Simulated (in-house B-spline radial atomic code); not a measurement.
Ionisation energies along the 31-electron series, configuration [Ar] 3d10 4s2 4p1, as differences of self-consistent energies. Dirac energy differences include first-order Breit, QED and recoil terms. NIST's values go from ground level to ground level; the uncertainty of those that are theory runs from under 0.1 % in few-electron ions to several per cent in heavy many-electron ones. Computed with a radial B-spline atomic code at the basis-set limit: Dirac-Hartree-Fock, average of the configuration, finite nuclei.

For ions that NIST doesn't list, the configuration is carried over from the isoelectronic series.

```csv
ion,configuration after,ionisation energy (eV),IE/(q+1)² (eV),Breit and QED recoil part (eV),tabulated value (eV),tabulated kind,computed minus tabulated (eV)
Mt78+,[Ar] 3d10 4s2,6600.1,1.0575,-11.674,7150,tabulated theory,-550
Ds79+,[Ar] 3d10 4s2,6771.2,1.058,-12.16,7350,tabulated theory,-579
Rg80+,[Ar] 3d10 4s2,6945.2,1.0586,-12.663,-,-,-
Cn81+,[Ar] 3d10 4s2,7122.1,1.0592,-13.184,-,-,-
Fl83+,[Ar] 3d10 4s2,7484.8,1.0608,-14.278,-,-,-
Mc84+,[Ar] 3d10 4s2,7670.7,1.0617,-14.853,-,-,-
Lv85+,[Ar] 3d10 4s2,7859.9,1.0627,-15.446,-,-,-
Ts86+,[Ar] 3d10 4s2,8052.3,1.0638,-16.058,-,-,-
Og87+,[Ar] 3d10 4s2,8248.0,1.0651,-16.689,-,-,-
```

Where a p, d or f electron is removed, the computed value is a mean over both j, so it misses the tabulated one by a part of the spin-orbit splitting; averaging over terms and missing correlation add to the gap, relatively most at low charge.

Cost: 18 timed runs behind this needed 0.27 to 1.2 s of wall time each (median 0.54 s), on one thread (processor not recorded).
